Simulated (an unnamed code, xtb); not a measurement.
Final energies of C3H11Si2, multiplicity 2 in kcal/mol relative to the start "C[SiH]C[SiH2]C", each level at its own relaxed geometry (xtb for GFN2-xTB, else the unnamed code in def2-TZVP; the unnamed code runs unrestricted). A star marks a level that ends at another structure (bonds, symmetry or shape) than PBE-D3(BJ). An optimiser finds the nearest stationary point, so a lower structure may exist.

Each isomer stands in the conformation that its start led to.

GFN2-xTB has no spin polarisation.

The structure taken as zero, at PBE-D3(BJ)/def2-TZVP:

```xyz
16

Si     0.7781     0.7884    -0.7451
C      0.2533     0.1007     0.9299
Si    -1.6038     0.2160     1.2611
C     -2.5697    -1.0408     0.2375
C      2.6008     0.4771    -1.0989
H     -0.0507     0.1527    -1.8224
H      0.4987     2.2602    -0.7745
H      0.5614    -0.9586     0.9993
H      0.7909     0.6495     1.7199
H     -1.8975     0.0303     2.7265
H     -2.2520    -2.0669     0.4864
H     -2.4025    -0.8841    -0.8372
H     -3.6479    -0.9619     0.4338
H      3.2336     0.9462    -0.3314
H      2.8200    -0.6005    -1.1088
H      2.8875     0.8917    -2.0761
```
Charge 0, spin multiplicity 2.

Some of these ends are very flat (a mode under 20 cm⁻¹), so their symmetry is not resolved and earns no star.

```csv
start,ends at PBE-D3(BJ) as,GFN2-xTB,PBE-D3(BJ)
CC[SiH2][SiH]C,same bonds (C1),-6.5,7.2
[CH2]C[Si@@H](C)[SiH3],same bonds (C1),14.0,20.4
CCC[SiH][SiH3],same bonds (C1),-11.4,16.0
CC[SiH][SiH2]C,same bonds (C1),-5.5,7.3
C[SiH2]C[CH][SiH3],same bonds (C1),-1.3,19.4
C[SiH2][CH]C[SiH3],same bonds (C1),-1.1*,20.1
C[SiH]C[SiH2]C,same bonds (C1),0.0,0.0
C[SiH2][C](C)[SiH3],same bonds (C1),-2.1*,17.6
```

* C[SiH2][CH]C[SiH3], GFN2-xTB: same bonds (C1); against PBE-D3(BJ): another conformation, C–C–Si–C torsions 17° against 88°.
* C[SiH2][C](C)[SiH3], GFN2-xTB: same bonds (C1); against PBE-D3(BJ): another conformation, C–C–Si–H torsions 3/58/60/117/123° against 56/57/58/62/177°.
